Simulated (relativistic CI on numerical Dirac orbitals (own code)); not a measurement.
# One change at a time: Lv LXXXII

Base calculation: Dirac-Coulomb-Breit CI, orbitals from a KLI potential per configuration, QED by a radiative potential, unscaled Slater integrals.

Configuration list (outside the closed core [Ar] 3d10): 4s2.4p5, 4s2.4p4.4d, 4s.4p6, 4s2.4p4.4f, 4s.4p5.4d, 4s.4p5.4f, 4s2.4p3.4d.4f, 4s.4p4.4d2, 4p6.4d, 4s2.4p4.5s, 4p6.4f, 4p5.4d2, 4p4.4d3, 4p4.4d2.4f, 4p4.4d2.5s. Double excitations out of closed p, d and f shells are left out; levels of such configurations are missing from the list, as are those of other unlisted configurations, and high levels can miss mixing partners.

The lowest level and the first level of each name with at least 55 % of one term (blank where a level has no safe partner in the second run):

| Level | Base (eV) | Shift (eV) |
| --- | --- | --- |
| 4s2.4p5 2P°_3/2 | 0.00 | 0.00 |
| 4s2.4p4.4d 4F_9/2 | 508.46 | +1.38 |
| 4s2.4p4.4d 2P_1/2 | 518.00 | +0.61 |
| 4s2.4p4.4d 2D_5/2 | 533.66 | -1.01 |
| 4s2.4p4.4f 4D°_1/2 | 878.47 | +0.46 |
| 4s2.4p4.4f 4G°_11/2 | 939.95 | +0.40 |
| 4s2.4p4.4f 2F°_7/2 | 950.18 | -0.63 |
| 4s2.4p5 2P°_1/2 | 1162.10 | +0.29 |
| 4s.4p6 2S_1/2 | 1396.57 | +3.02 |

At this charge energies of transitions that change n are usually good to better than 1 %, and those within a shell (Δn = 0) to a few per cent.

Question: One thing was changed in a second run, which moved the levels as shown. Which?
A. configuration mixing switched off
B. Breit term removed
C. valence Slater integrals scaled by 0.9
D. non-relativistic limit
E. QED terms removed

Answer: C. Valence Slater integrals scaled by 0.9. Scaling acts on the splittings between terms and on the mixing, and leaves the fine structure of pure LS terms nearly alone; in jj coupling it moves the levels of one term differently.

LS names give the leading component of a level, which can be under half, so a name can repeat, a term be missing and a line seem to break the LS rules.

Time and hardware: two timed runs behind this took 2.7 s of wall time each, on one thread of Arm Neoverse N1. The hosts were shared with other jobs.
